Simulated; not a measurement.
Stepwise reaction of `N#[C][Ge]([F])([Cl])[Cl]` with hydrogen fluoride, as a gas-phase model of exchange steps in deposition or etching. ΔE in kJ/mol; ΔG adds harmonic PBE0-D4 terms to CCSD(T)/CBS, at 1 bar.

Computed with an electronic-structure code on PBE0-D4/def2-TZVP structures; ΔE is electronic, products minus reactants. CCSD(T)/CBS adds triple-zeta CCSD(T) − MP2 to the extrapolated MP2 energy (def2 sets, frozen cores). This one scheme is used for every species. Functionals use def2-TZVPP. B3LYP here is the variant with VWN-RPA as its local correlation; programs differ in this. For Ge outer-core shells are correlated without core-valence functions, which leaves a few kJ/mol of doubt a bond. Scalar relativity is left out up to krypton.

| step | reaction | PBE-D4 | B3LYP-D4 | ωB97M-V | CCSD(T)/CBS | ΔG(600 K) |
| --- | --- | --- | --- | --- | --- | --- |
| 2 | `N#[C][Ge]([F])([F])[Cl]` + H–F → `N#[C][Ge]([F])([F])[F]` + HCl | 14.7 | 10.4 | 9.6 | 13.2 | 12.8 |

Task: Give the row of step 1, `N#[C][Ge]([F])([Cl])[Cl]` + H–F → `N#[C][Ge]([F])([F])[Cl]` + HCl. (Best estimate.)

Result: Computed: 
```json
{"step": "1", "reaction": "`N#[C][Ge]([F])([Cl])[Cl]` + H–F → `N#[C][Ge]([F])([F])[Cl]` + HCl", "PBE-D4": "13.5", "B3LYP-D4": "9.5", "ωB97M-V": "8.6", "CCSD(T)/CBS": "12.9", "ΔG(600 K)": "6.9"}
```

Task: By hand: ΔE of the 2 steps together at CCSD(T)/CBS.

Result: (12.9) + (13.2) = 26.1 kJ/mol, or 13.1 kJ/mol a step.

In ΔE the steps differ by no more than 0.3 kJ/mol. All are uphill at CCSD(T)/CBS. ΔG lies between 6.9 and 12.8 kJ/mol a step. PBE-D4 differs from CCSD(T)/CBS by 0.6 to 1.5 kJ/mol a step. Isolated molecules leave out the surface, adducts and barriers. Largest T1 diagnostic: 0.013.

Wall-clock times of runs on species here (2 to 6 atoms): PBE-D4/def2-TZVPP single point (5 runs), 0.2 to 3 s each; B3LYP-D4/def2-TZVPP single point (5 runs), 0.25 to 5.5 s each; PBE0-D4/def2-TZVP relaxation (5 runs), 0.65 to 29 s each; PBE0-D4/def2-TZVP vibrational analysis (5 runs), 1.2 s to 2.1 min each. They ran on 2 to 4 threads of Arm Neoverse V2 or Intel Xeon 6975P-C (where recorded). Some hosts were shared with other jobs. The program was a development build.
